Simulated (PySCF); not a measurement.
CN, charge -1, singlet, geometry from GFN2-xTB (a state made from the parent by changing its charge); CCSD/6-311G** (PySCF).

PySCF was given this input:
```python
from pyscf import gto, scf, cc

mol = gto.Mole()
mol.atom = '''
    C    -0.00000000   -0.00000000   -0.64624071
    N     0.00000000    0.00000000    0.55392061
'''
mol.basis = '6-311g**'
mol.charge = -1
mol.verbose = 4
mol.build()

mf = scf.RHF(mol)
mf.kernel()

mycc = cc.CCSD(mf)
mycc.conv_tol = 1e-5
mycc.kernel()
print('E(CCSD) = %.10f' % mycc.e_tot)
```

It wrote (shortened):

```
PySCF version 2.14.0

[INPUT] verbose = 4
[INPUT] num. atoms = 2
[INPUT] num. electrons = 14
[INPUT] charge = -1
[INPUT] spin (= nelec alpha-beta = 2S) = 0
[INPUT] symmetry False subgroup None
[INPUT] Mole.unit = angstrom
[INPUT] Symbol           X                Y                Z      unit          X                Y                Z       unit  Magmom
[INPUT]  1 C      0.000000000000   0.000000000000  -0.646240710000 AA    0.000000000000   0.000000000000  -1.221217952444 Bohr   0.0
[INPUT]  2 N      0.000000000000   0.000000000000   0.553920610000 AA    0.000000000000   0.000000000000   1.046758247652 Bohr   0.0

nuclear repulsion = 18.5187128499025
number of shells = 16
number of NR pGTOs = 62
number of NR cGTOs = 36
basis = 6-311g**
ecp = {}

******** <class 'pyscf.scf.hf.RHF'> ********
method = RHF
initial guess = minao
damping factor = 0
level_shift factor = 0
DIIS = <class 'pyscf.scf.diis.CDIIS'>
diis_start_cycle = 1
diis_space = 8
diis_damp = 0
SCF conv_tol = 1e-09
SCF conv_tol_grad = None
SCF max_cycles = 50
direct_scf = True
direct_scf_tol = 1e-13
Set gradient conv threshold to 3.16228e-05
Initial guess from minao.
init E= -92.1442488360425
  HOMO = -0.271044073161917  LUMO = 0.100553150906401  gap/eV = 10.11168
cycle= 1 E= -92.2770352382549  delta_E= -0.133  |g|= 0.356  |ddm|= 1.44
  HOMO = -0.105043157625829  LUMO = 0.50656599215458  gap/eV = 16.64273
cycle= 2 E= -92.296999446827  delta_E= -0.02  |g|= 0.292  |ddm|= 0.496
  HOMO = -0.151579416687724  LUMO = 0.487117981651608  gap/eV = 17.37984
cycle= 3 E= -92.3142317001542  delta_E= -0.0172  |g|= 0.0377  |ddm|= 0.175
  HOMO = -0.165000336468533  LUMO = 0.477007007727214  gap/eV = 17.46991
cycle= 4 E= -92.3147260055546  delta_E= -0.000494  |g|= 0.0106  |ddm|= 0.0591
  HOMO = -0.161789480209922  LUMO = 0.479864516189377  gap/eV = 17.46029
cycle= 5 E= -92.3147579111201  delta_E= -3.19e-05  |g|= 0.00169  |ddm|= 0.0139
  HOMO = -0.161793636068307  LUMO = 0.479853220025067  gap/eV = 17.46010
cycle= 6 E= -92.3147593682087  delta_E= -1.46e-06  |g|= 0.000595  |ddm|= 0.0029
  HOMO = -0.161751413616992  LUMO = 0.479891434239646  gap/eV = 17.45999
cycle= 7 E= -92.3147595103383  delta_E= -1.42e-07  |g|= 0.000147  |ddm|= 0.00156
  HOMO = -0.161767601305753  LUMO = 0.479883642602692  gap/eV = 17.46022
cycle= 8 E= -92.3147595178633  delta_E= -7.52e-09  |g|= 1.46e-05  |ddm|= 0.00043
  HOMO = -0.161768117495069  LUMO = 0.479882852216114  gap/eV = 17.46021
cycle= 9 E= -92.3147595179402  delta_E= -7.69e-11  |g|= 1.86e-06  |ddm|= 3.91e-05
  HOMO = -0.161768200633347  LUMO = 0.479882960926632  gap/eV = 17.46022
Extra cycle  E= -92.3147595179412  delta_E= -9.66e-13  |g|= 7.97e-07  |ddm|= 3.86e-06
converged SCF energy = -92.3147595179412

******** <class 'pyscf.cc.ccsd.CCSD'> ********
CC2 = 0
CCSD nocc = 7, nmo = 36
max_cycle = 50
direct = 0
conv_tol = 1e-05
conv_tol_normt = 1e-05
diis_space = 6
diis_start_cycle = 0
diis_start_energy_diff = 1e+09
Init t2, MP2 energy = -92.6476789700727  E_corr(MP2) -0.332919452131495
Init E_corr(CCSD) = -0.332919452131727
cycle = 1  E_corr(CCSD) = -0.323907801126934  dE = 0.009011651  norm(t1,t2) = 0.054884
cycle = 2  E_corr(CCSD) = -0.336924525959859  dE = -0.0130167248  norm(t1,t2) = 0.0197297
cycle = 3  E_corr(CCSD) = -0.336193552891221  dE = 0.000730973069  norm(t1,t2) = 0.00767073
cycle = 4  E_corr(CCSD) = -0.337749896316222  dE = -0.00155634343  norm(t1,t2) = 0.00378928
cycle = 5  E_corr(CCSD) = -0.337908180525113  dE = -0.000158284209  norm(t1,t2) = 0.000833648
cycle = 6  E_corr(CCSD) = -0.337838150684515  dE = 7.00298406e-05  norm(t1,t2) = 0.000253993
cycle = 7  E_corr(CCSD) = -0.337844819101975  dE = -6.66841746e-06  norm(t1,t2) = 4.05559e-05
cycle = 8  E_corr(CCSD) = -0.337845933096169  dE = -1.11399419e-06  norm(t1,t2) = 7.54173e-06
CCSD converged
E(CCSD) = -92.65260545103735  E_corr = -0.3378459330961691
E(CCSD) = -92.6526054510
```
